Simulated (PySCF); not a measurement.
## Working out the ionisation energy of Po+

Po+ [Xe] 4f14 5d10 6s2 6p3 (4S) → Po(2+) [Xe] 4f14 5d10 6s2 6p2 (3P). Calculation: PySCF 2.14, in aug-cc-pVDZ-PP with ECP60MDF (5s4p3d, 32 functions); a scalar-relativistic core potential. Frozen: 5s2 5p6 5d10. Energies in hartree (1 hartree = 27.21139 eV):

| part | Po+ (lower) | Po(2+) (upper) |
| --- | --- | --- |
| UHF | -236.454173 | -235.812152 |
| MP2 opposite-spin | -0.026988 | -0.023682 |
| MP2 same-spin | -0.010936 | -0.005084 |

What does Hartree-Fock give?

(-235.812152) − (-236.454173) = 0.642021 hartree = 17.470 eV.

What do MP2 and SCS-MP2 (6/5 opposite-spin, 1/3 same-spin) give?

The opposite-spin parts differ by 0.090 eV and the same-spin parts by 0.159 eV. MP2: 17.470 + (0.090) + (0.159) = 17.719 eV. SCS-MP2: 17.470 + 1.2 × (0.090) + (0.159)/3 = 17.631 eV.

Reference: 19.3 ± 1.7 eV (semi-empirical (NIST evaluation); NIST Atomic Spectra Database, ionization energies), between the lowest levels; spin-orbit coupling is absent from the calculation.

A double-zeta basis recovers only part of the correlation energy.

What remains against the reference includes basis incompleteness, the frozen core and correlation beyond second order.
